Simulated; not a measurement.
The numbers below are computed, except where a source is named.
The molybdenum ion Mo4+, 38 electrons, occupied as [Kr] 4d2 (the NIST ground configuration). Level of theory: scalar-relativistic Kohn-Sham, TASK exchange with Perdew-Wang LDA correlation, spin-polarised, spherical densities, finite nucleus; open shells are filled with parallel spins first (spin-orbit coupling, left out, can overturn this in heavy ions); meta-GGA in the generalised Kohn-Sham scheme; Fermi nuclear charge, rms radius 4.4091 fm (a radial shooting solver on a logarithmic mesh with Libxc functionals).

Radial electron density D(r) = 4 pi r^2 rho(r):

r (bohr),D(r) (e/bohr),spin D(r)
0.002097,3.101,-0.000111
0.002775,4.991,-0.000178
0.003672,7.887,-0.000281
0.004858,12.16,-0.000432
0.006428,18.17,-0.000645
0.008505,26.01,-0.000924
0.01125,35.24,-0.00126
0.01489,44.45,-0.00164
0.0197,51.20,-0.00206
0.02607,53.02,-0.00263
0.03449,49.64,-0.00360
0.04563,45.33,-0.00496
0.06038,47.28,-0.00425
0.07989,57.47,0.00812
0.1057,65.62,0.0528
0.1399,59.06,0.151
0.1851,44.31,0.288
0.2448,42.14,0.377
0.324,49.85,0.300
0.4286,42.86,0.0804
0.5672,22.68,0.000434
0.7504,11.84,0.417
0.9929,11.25,1.22
1.314,8.504,1.62
1.738,3.541,1.15
2.3,0.7786,0.414
3.043,0.09249,0.0713
4.026,0.005820,0.00545
5.327,0.0001333,0.000132

D(r) has 4 maxima, at r = 0.0246, 0.109, 0.340, 0.962 bohr, and minima at 0.0494, 0.219, 0.853 bohr, inside which lie 2.02, 11.06, 29.36 electrons.

Run time: the calculation behind this took 0.2 s (wall time) on one thread (processor not recorded).
